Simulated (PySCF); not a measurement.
Here is a job for PySCF on SbH2Cl, with one Sb–H bond stretched to 1.8 times its normal length. The SCF reference is restricted Hartree–Fock.
```python
from pyscf import gto, scf, mcscf, mrpt
import numpy

mol = gto.M(
    atom='''
Sb   -0.32961568   -0.32684112    0.32589794
H     0.29041286   -2.72437108   -1.47977865
H    -1.65346622    0.01070685   -0.69025738
Cl    1.08523656    1.07747014   -0.89725188
''',
    basis='def2-svp',
    ecp={'Sb': 'def2-svp'},
    verbose=4,
)

mf = scf.RHF(mol)
mf.kernel()
mc = mcscf.CASCI(mf, 6, 6)
mc.fix_spin_(ss=0.0)
mc.kernel()
occ = numpy.linalg.eigvalsh(mc.fcisolver.make_rdm1(mc.ci, mc.ncas, mc.nelecas))[::-1]
ss = mc.fcisolver.spin_square(mc.ci, mc.ncas, mc.nelecas)[0]
print('natural occupations', occ.round(4), ' <S^2>', round(ss, 4))
e2 = mrpt.NEVPT(mc).kernel()
print('E(NEVPT2) = %.10f' % (mc.e_tot + e2))
```

Predict the SCF-reference HOMO-LUMO gap from CASCI(6,6)+NEVPT2/def2-SVP in PySCF.

7.26 eV

Give the SCF-reference HOMO energy at the level CASCI(6,6)+NEVPT2/def2-SVP.

-8.34 eV

Estimate the SCF-reference dipole moment that CASCI(6,6)+NEVPT2/def2-SVP returns for this input.

3.99 D

What total energy does CASCI(6,6)+NEVPT2/def2-SVP give?

-699.975709 Ha

What is the computed nuclear repulsion energy (CASCI(6,6)+NEVPT2/def2-SVP)?

105.0844 Eh
